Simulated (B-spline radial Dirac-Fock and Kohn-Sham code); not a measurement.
## How the binding energies of Mt¹⁰⁺ add up

System: Mt¹⁰⁺, configuration 1s2 2s2 2p6 3s2 3p6 3d10 4s2 4p6 4d10 4f14 5s2 5p6 5d10 5f13 6s2 6p6 (tabulated as the ground configuration, which this calculation does not bear out); nuclear rms radius 6.0196 fm (A = 277).

These are calculated numbers from an atomic code on a B-spline grid; the model is ΔSCF Dirac-Fock with Breit, self-energy and vacuum polarisation, finite nucleus, configuration average. Electron correlation is not included. Energies are counted from the vacuum level. Subshells whose hole state is unreliable or did not converge are left out.

All terms are in eV, carry their sign (relaxation lowers the binding energy) and add up to the binding energy; ⟨r⟩ is the mean radius of the orbital in the initial state.

```csv
subshell,−ε (Koopmans),relaxation,Gaunt,retardation,self-energy,vacuum polarisation,binding energy,⟨r⟩ (bohr)
K (1s),178962.2,-122.12,-983.71,95.22,-714.27,237.22,177474.6,0.010
L1 (2s),36227.5,-71.00,-133.61,11.32,-133.60,44.46,35945.0,0.042
L2 (2p1/2),35177.5,-78.70,-220.64,16.64,-26.06,9.68,34878.4,0.033
L3 (2p3/2),25875.2,-67.59,-123.07,32.56,-12.00,-1.21,25703.9,0.046
M1 (3s),9845.8,-40.02,-28.91,2.71,-31.02,10.72,9759.3,0.112
M2 (3p1/2),9351.2,-42.26,-46.29,2.68,-7.01,2.69,9261.1,0.104
M3 (3p3/2),7099.9,-36.23,-25.17,7.02,-3.50,-0.39,7041.7,0.127
M4 (3d3/2),6341.9,-40.71,-19.79,2.11,1.61,-0.44,6284.7,0.108
M5 (3d5/2),5946.2,-38.96,-14.08,2.28,0.69,-0.39,5895.7,0.115
N1 (4s),2928.9,-18.84,-7.45,0.71,-8.76,3.06,2897.7,0.241
N2 (4p1/2),2690.6,-19.29,-11.93,0.63,-1.82,0.75,2658.9,0.237
N3 (4p3/2),2050.2,-16.14,-5.79,1.83,-0.87,-0.14,2029.1,0.278
N4 (4d3/2),1680.5,-16.83,-3.77,0.33,0.51,-0.15,1660.6,0.270
N5 (4d5/2),1573.5,-16.01,-2.32,0.40,0.27,-0.13,1555.7,0.281
O1 (5s),869.3,-7.07,-1.94,0.17,-2.49,0.88,858.9,0.482
O2 (5p1/2),763.1,-6.86,-3.04,0.13,-0.46,0.20,753.0,0.492
O3 (5p3/2),585.3,-5.13,-1.31,0.47,-0.19,-0.05,579.1,0.572
O4 (5d3/2),428.2,-4.60,-0.65,0.05,0.17,-0.05,423.1,0.610
O5 (5d5/2),401.8,-4.19,-0.30,0.07,0.10,-0.04,397.5,0.635
"O6,7 (5f)",213.2,-3.01,0.20,-0.05,0.11,-0.03,210.4,0.755
P1 (6s),274.3,-1.14,-0.46,0.03,-0.64,0.23,272.3,0.980
P2 (6p1/2),232.8,-1.06,-0.68,0.02,-0.10,0.05,231.0,1.034
P3 (6p3/2),190.7,-0.60,-0.27,0.10,-0.03,-0.02,189.9,1.210
```

For the deepest level, K (1s), the Breit terms make up -0.501 % of the binding energy, QED -0.269 % and orbital relaxation -0.069 %.

Spin-orbit splittings: 2p 9174.5 eV, 3p 2219.4 eV, 3d 388.9 eV, 4p 629.8 eV, 4d 104.9 eV, 5p 173.9 eV, 5d 25.62 eV.

Going to the tabulated ground configuration of the next ion removes an electron from O6,7 (5f), computed at 210.4 eV. NIST lists 202 ± 2.4 eV as the ionisation energy of this species (theoretical), -8.42 eV from the computed value. Where a p, d or f shell is open in either ion the computed value averages over both j values and all terms, while the table refers to the lowest levels; that difference holds spin-orbit splitting (largest in heavy or highly charged ions), term energies where several electrons share open shells, and correlation, and it can reach 10 % or more.
